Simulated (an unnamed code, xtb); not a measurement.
C2H2FSe−: which of two isomers lies lower

Structure I is `C=C(F)[Se-]`, a singlet and structure II is `F/C=C/[Se-]`, a singlet. Both are isolated ions in the gas phase, relaxed with PBE0-D3(BJ)/def2-SVPD.

I (Å):

```yaml
atoms:
  - { symbol: C, position_ang: [0.0548, -0.7915, 1.4949] }
  - { symbol: C, position_ang: [0.4226, 0.0280, 0.4899] }
  - { symbol: F, position_ang: [0.5608, -0.5933, -0.7316] }
  - { symbol: Se, position_ang: [0.7749, 1.8590, 0.4779] }
  - { symbol: H, position_ang: [-0.0798, -0.3918, 2.4975] }
  - { symbol: H, position_ang: [-0.1092, -1.8555, 1.3083] }
```

II (Å):

```yaml
atoms:
  - { symbol: C, position_ang: [-0.4039, 0.8881, 0.3653] }
  - { symbol: C, position_ang: [0.1948, -0.1009, -0.3027] }
  - { symbol: F, position_ang: [-0.0465, 1.2025, 1.6617] }
  - { symbol: Se, position_ang: [-0.1762, -0.6531, -2.0715] }
  - { symbol: H, position_ang: [-1.2013, 1.5357, 0.0004] }
  - { symbol: H, position_ang: [0.9803, -0.6388, 0.2444] }
```

Energies in hartree; the thermal terms are from PBE0-D3(BJ)/def2-SVPD harmonic frequencies (ideal gas, rigid rotor, one conformer each, 298.15 K, 1 atm) and include the zero-point energy:

```
                                I            II
E, CCSD(T)/def2-SVPD  −2576.524894  −2576.517585
    E, MP2/def2-SVPD  −2576.482197  −2576.473584
  E, MP2/def2-TZVPPD  −2577.116145  −2577.106814
   zero-point energy      0.033329      0.033589
        H(298 K) − E      0.038518      0.039037
        G(298 K) − E      0.005025      0.005183
```

Correct the CCSD(T) difference for the basis set by the MP2 change, then work out ΔE, ΔE₀, ΔH and ΔG for I → II in kcal/mol (1 Eh = 627.51 kcal/mol) and the equilibrium ratio [II]/[I].

1. Differences II − I: CCSD(T) +0.007309, MP2 in the small set +0.008613, MP2 in the large set +0.009331 Eh.
2. ΔE = +0.007309 + (+0.009331 − (+0.008613)) = +0.008027 Eh = +5.04 kcal/mol.
3. ΔE₀ = ΔE + ΔZPE = +0.008027 + (+0.000260) Eh = +5.20 kcal/mol.
4. ΔH = ΔE + (+0.000519) Eh = +5.36 kcal/mol.
5. ΔG = ΔE + (+0.000158) Eh = +5.14 kcal/mol, so ΔS = (ΔH − ΔG)/T = +3.2 J/(mol K).
6. kT = 0.9442 mEh, so K = [II]/[I] = exp(−ΔG/kT) = exp(−8.67) ≈ 1.7 × 10^−4.

Structure I is favoured at this temperature. An error of 1 kcal/mol in ΔG would change K by a factor of 5.4. GFN2-xTB found them nearly level. Mirror images and further conformers aren't counted.

As drawn, both hold the same kinds of bond in the same numbers.

Other levels gave ΔE = +0.4 (GFN2-xTB); +8.5 (HF/STO-3G, GFN2-xTB geometries); +5.8 (r2SCAN-D4/def2-SVPD, GFN2-xTB geometries); +4.9 (PBE0-D3(BJ)/def2-SVPD); +3.6 (HF/def2-SVPD); +5.4 (MP2/def2-SVPD); +4.6 (CCSD(T)/def2-SVPD) kcal/mol. The correlated steps freeze 12 core orbitals; the filled d shell of Se is correlated, in a basis made for valence electrons. Programs: unnamed code, xtb 6.7.1.

Wall-clock times with 6 atoms in the input: unnamed code (12 runs), 0.14 to 84 s each. They ran on 2 threads of Arm Neoverse V1. The times give a sense of scale. The hosts were shared, so the times are rough. The unnamed code was a development build.
